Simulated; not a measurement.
Reading a saddle point

A first-order saddle point of CH9BO2, singlet, PBE0-D4/def2-TZVP, with one imaginary mode of 1176i cm⁻¹:

```
13
angstrom
B -0.7425 -0.7131 0.1733
C 0.2587 0.3307 1.2068
H -0.1485 -1.7584 0.0005
H -1.7315 -0.8202 0.8583
H 0.2861 0.2194 -1.5390
O -1.0575 -0.0181 -1.1293
H 0.8092 0.2050 -0.0401
O 1.2814 0.3553 -1.2226
H -0.2887 1.2582 1.3705
H 1.3328 0.5767 1.2822
H 0.1279 -0.3446 2.0517
H -1.6438 -0.5688 -1.6504
H 1.5163 1.2779 -1.3618
```

Program: an electronic-structure code. Basis: def2-TZVPP and def2-QZVPP. Cores are frozen in the correlated methods. Extrapolation: Hartree–Fock as exp(−7.88 √X), correlation as X^−2.97.

Q: Which contacts change along the imaginary mode, and what lies on either side? (Judge from chemistry; the calculation decides.)

A: By the calculation: The step is CH₅B ([BH2][CH3]) + H₂O + H₂O → BH₃O ([BH2][OH]) + CH₄ + H₂O, with the molecules in contact on both sides. Shortening one way: B1–O6, C2–H7, H5–O8; lengthening the same way: B1–C2, H5–O6, H7–O8.
| pair | one side (Å) | saddle (Å) | other side (Å) |
| --- | --- | --- | --- |
| B1–O6 | 1.66 | 1.51 | 1.35 |
| C2–H7 | 3.18 | 1.37 | 1.09 |
| H5–O8 | 1.67 | 1.05 | 0.96 |
| B1–C2 | 1.59 | 1.78 | 4.10 |
| H5–O6 | 0.99 | 1.42 | 2.00 |
| H7–O8 | 0.97 | 1.28 | 3.15 |

Q: Which side is lower, and how far does the saddle lie above each? (To be estimated.)

A: By the calculation: The side with B1–O6, C2–H7, H5–O8 short is lower by 17.17 kcal/mol; the saddle lies 50.88 kcal/mol above it and 33.71 kcal/mol above the other (CCSD(T) at an estimated basis limit (MP2 extrapolated from triple and quadruple zeta, plus CCSD(T) − MP2 in triple zeta); electronic energies).

T1 diagnostic: at most 0.011.

The step is the kind of ligand exchange by which a precursor binds to a hydroxyl group, or is hydrolysed, in atomic layer deposition of oxides.

Labels in which every atom is bracketed show which atoms are joined, not bond orders.

For scale, one of the runs: CCSD(T)/def2-TZVPP, 250 basis functions (an equivalent command: `dft run in.yaml --threads 4`). Hardware: 4 CPU threads, shared host. Wall time 35 s; peak host memory 6.1 GiB.
